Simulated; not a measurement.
Species: neutral phosphorus. Configuration: [Ne] 3s2 3p3.

Method: scalar-relativistic Kohn-Sham, r2SCAN, spin-polarised, spherical densities, finite nucleus; open shells are filled with parallel spins first; meta-GGA in the generalised Kohn-Sham scheme; Fermi nuclear charge, rms radius 3.1889 fm; computed with a radial shooting solver on a logarithmic mesh with Libxc functionals.

Energy parts (hartree):
total: -342.10912
kinetic: 343.20562
electron-nucleus: -815.94979
Hartree: 153.86917
exchange-correlation: -23.23413

Orbitals (lengths in bohr, moments of r in powers of bohr):
| orbital | occ. | eigenvalue (hartree) | <r> | <1/r> |
|---|---|---|---|---|
| 1s up | 1 | -77.03053 | 0.1036 | 14.65 |
| 1s down | 1 | -77.01498 | 0.1036 | 14.65 |
| 2s up | 1 | -6.54051 | 0.5174 | 2.836 |
| 2s down | 1 | -6.53090 | 0.5177 | 2.832 |
| 2p up | 3 | -4.65217 | 0.4843 | 2.713 |
| 2p down | 3 | -4.63368 | 0.4845 | 2.710 |
| 3s up | 1 | -0.57634 | 1.905 | 0.7114 |
| 3s down | 1 | -0.44200 | 1.923 | 0.7100 |
| 3p up | 3 | -0.24565 | 2.308 | 0.5811 |
| 3p down | 0 | -0.11928 | 2.372 | 0.5691 |

The highest occupied level is 3p up at -6.684 eV. The density falls to 0.001 e/bohr^3 at r = 4.21 bohr.

Cost: the calculation behind this took 0.15 s of wall time on one thread (processor not recorded).
